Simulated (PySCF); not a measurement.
C4H6F2, SMILES C/C=C/C(F)F.

Coordinates come from a B3LYP-D3(BJ)/def2-SVP optimisation. Other conformers were not sampled.

Two levels are set side by side: TDDFT-PBE/def2-SVPD (PySCF) and TDDFT-CAM-B3LYP/def2-SVPD (PySCF). Vertical, same geometry. The lowest singlet is HOMO−1→LUMO 75 %, HOMO→LUMO 19 % with PBE and HOMO→LUMO 97 % with the other functional; states are paired by order. Differences are taken from unrounded values.

```csv
quantity,TDDFT-CAM-B3LYP
lowest singlet excitation (eV),7.29
lowest triplet excitation (TDA) (eV),4.31
first bright state (f over 0.05) (eV),7.29
its oscillator strength,0.47
```

**Question.** What does TDDFT-PBE give, and how far is it from TDDFT-CAM-B3LYP? (An estimate is asked for; the answer gives what the named calculation found.)

**Answer.** 
```json
[
 {"quantity": "lowest singlet excitation (eV)", "TDDFT-PBE": "6.70", "TDDFT-PBE minus TDDFT-CAM-B3LYP": "-0.59"},
 {"quantity": "lowest triplet excitation (TDA) (eV)", "TDDFT-PBE": "4.39", "TDDFT-PBE minus TDDFT-CAM-B3LYP": "0.07"},
 {"quantity": "first bright state (f over 0.05) (eV)", "TDDFT-PBE": "6.70", "TDDFT-PBE minus TDDFT-CAM-B3LYP": "-0.59"},
 {"quantity": "its oscillator strength", "TDDFT-PBE": "0.09", "TDDFT-PBE minus TDDFT-CAM-B3LYP": "-0.38"}
]
```

Functionals without exact exchange tend to place singlet excitations lower, as here. Differences between two approximate levels are no errors against the true value.

Rough cost on one machine, each run with all the roots and properties that it gave: TDDFT-CAM-B3LYP against TDDFT-PBE about 6 times.
